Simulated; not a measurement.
Reactions of ClH₃SeSn (`[Cl][SnH2][SeH]`).

Calculated with an electronic-structure code (gas phase, PBE0-D4/def2-TZVP geometries, no zero-point term in ΔE). CCSD(T)/CBS adds triple-zeta CCSD(T) − MP2 to the extrapolated MP2 energy (def2 sets, frozen cores). This one scheme is used for every species, atoms too. Open shells (•) are unrestricted, without spin–orbit coupling. Spin–orbit coupling would lower the free atoms: a little for Cl; clearly for Se; strongly for Sn. def2 core potentials past Kr. Bonds to Ga, Se, Sn are less sure, by a few kJ/mol each and by 10 to 20 or more in all where they break to atoms, as the def2 sets lack core-valence functions. Scalar relativity is left out up to krypton. Each species was taken in one conformer, which may not be the lowest. Close contacts that the SMILES don't draw, and that count in the energies: Al···Cl 2.46 Å in `Cl[CH2][AlH][Cl]`.

Question: Order these by ΔE at CCSD(T)/CBS, lowest first. (Estimate.)
A. `[Cl][SnH2][SeH]` + `Cl[CH2][AlH][Cl]` → `[Cl][SnH2][Cl]` + `Cl[CH2][AlH][SeH]`
B. `[Cl][SnH2][SeH]` + `[F][Ga]([F])[SH]` → `[F][Ga]([F])[SeH]` + `[SH][SnH2][Cl]`
C. `[Cl][SnH2][SeH]` + `F[SiH2]F` → `F[SiH](F)[SeH]` + `[Cl][SnH3]`
D. `[Cl][SnH2][SeH]` → `[SeH]`• + `[Cl][SnH2]`•
E. `[Cl][SnH2][SeH]` + `C=CF` → `C=C(F)[SeH]` + `[Cl][SnH3]`
F. `[Cl][SnH2][SeH]` → Cl• + 3 H• + Se• + Sn•
G. `[Cl][SnH2][SeH]` + H₂ → `[SeH][SnH3]` + HCl

Answer: B (+0.9 kcal/mol), C (+5.8 kcal/mol), A (+10.3 kcal/mol), G (+18.8 kcal/mol), E (+31.6 kcal/mol), D (+73.6 kcal/mol), F (+351.7 kcal/mol).

Largest T1 diagnostic: 0.015, for `[Cl][SnH2]`•.

Wall-clock times of runs on species here (2 to 8 atoms): PBE0-D4/def2-TZVP relaxation (17 runs), 0.15 to 36 s each; PBE0-D4/def2-TZVP vibrational analysis (16 runs), 0.15 s to 2.5 min each. They ran on 2 to 4 threads of various AMD EPYC and Arm Neoverse processors (where recorded). Some hosts were shared with other jobs. The program was a development build.
